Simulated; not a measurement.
A set of 12 reactions (isomerisation), with CCSD(T)/CBS values in kJ/mol:

```csv
reaction,ΔE
`C[SiH](C)[AlH][OH]` → `CO[CH2][AlH][SiH3]`,334.7
`CC(=O)OC(C)(C)C` → `COC(=O)C(C)(C)C`,20.7
`CO[SiH](C)C#N` → `C=CN([SiH3])C=O`,140.0
`C=C[SiH](F)C=C` → `CC1(F)C=C1[SiH3]`,311.1
`C[Si](C)O`• → `[CH2][SiH2]OC`•,143.7
`OC1(F)C=C[Se]1` → `FC1OCC1=[Se]`,49.4
`CCNCO` → `CCOCN`,0.3
`C[Si]1(C)C[SiH2]1` → `C[SiH2]/C=C/[SiH3]`,-3.6
`C=C=CCN` → `CC1(C)C=N1`,7.2
`C[Si](C)O`• → `[CH2][SiH](C)O`•,38.6
`CBN(C)[SiH3]` → `BN([SiH3])CC`,33.0
`C[SiH2]S[SiH2]Cl` → `C[SiH](S)[SiH2]Cl`,66.8
```

Isolated molecules relaxed with PBE0-D4/def2-TZVP; ΔE leaves out vibrations. CBS: MP2 limit from def2 TZ/QZ plus the TZ coupled-cluster correction, frozen cores. DFT in def2-TZVPP. B3LYP here is the variant with VWN-RPA as its local correlation; programs differ in this. Open shells (•) are unrestricted, without spin–orbit coupling. For Se outer-core shells are correlated without core-valence functions, which leaves a few kJ/mol of doubt a bond. Scalar relativity is left out up to krypton. Each species was taken in one conformer, which may not be the lowest. Close contacts that the SMILES don't draw, and that count in the energies: H···Si 1.63 Å in `C[Si]1(C)C[SiH2]1`.

(1) Give the mean, mean absolute and largest difference (level minus CCSD(T)/CBS, kJ/mol) for: PBE-D4, r2SCAN-D4, B3LYP-D4, ωB97X-V, r2SCAN, PBE0, B3LYP, HF/def2-TZVPP, MP2/def2-TZVPP, SCS-MP2/def2-TZVPP, HF/def2-QZVPP, MP2/def2-QZVPP, HF/CBS(def2), CCSD/CBS(def2). (An estimate is asked.)

The largest T1 diagnostic in the set is 0.015, for `C=CN([SiH3])C=O` (customary mark 0.02).

CCSD(T)/CBS is a level of theory with its own doubt, and the functionals carry their triple-zeta basis error, so these figures describe this set and don't rank the functionals.

Answers

(1) The calculation gave: 
| level | mean | mean absolute | largest |
| --- | --- | --- | --- |
| PBE-D4 | -3.8 | 16.2 | -44.5 |
| r2SCAN-D4 | -2.4 | 8.2 | -26.4 |
| B3LYP-D4 | -3.7 | 7.3 | -22.9 |
| ωB97X-V | -7.5 | 7.6 | -30.2 |
| r2SCAN | -2.4 | 8.0 | -25.7 |
| PBE0 | -3.6 | 11.1 | -35.5 |
| B3LYP | -4.0 | 8.6 | 19.6 |
| HF/def2-TZVPP | -10.4 | 19.5 | -59.5 |
| MP2/def2-TZVPP | 2.1 | 7.3 | -17.0 |
| SCS-MP2/def2-TZVPP | -2.5 | 6.1 | -14.9 |
| HF/def2-QZVPP | -10.0 | 19.7 | -60.3 |
| MP2/def2-QZVPP | 3.6 | 7.7 | 16.1 |
| HF/CBS(def2) | -9.9 | 19.7 | -60.4 |
| CCSD/CBS(def2) | -0.4 | 2.6 | 6.4 |

Wall-clock times of runs on species here (9 to 20 atoms): PBE-D4/def2-TZVPP single point (23 runs), 1.1 to 6 s each on 2 to 4 threads, plus one NVIDIA H100 GPU for 2 of the runs; B3LYP-D4/def2-TZVPP single point (23 runs), 1.9 to 12 s each on 2 to 4 threads, plus one NVIDIA H100 GPU for 2 of the runs; PBE0-D4/def2-TZVP relaxation (23 runs), 10 s to 1.7 min each on 2 to 4 threads, plus one NVIDIA H100 GPU for 2 of the runs; CCSD(T)/def2-TZVPP single point (23 runs), 18 s to 24 min each on 2 to 4 threads, plus one NVIDIA H100 GPU for 2 of the runs. They ran on various AMD EPYC, Arm Neoverse and Intel Xeon processors. The hosts and some GPUs were shared with other jobs. The program was a development build.
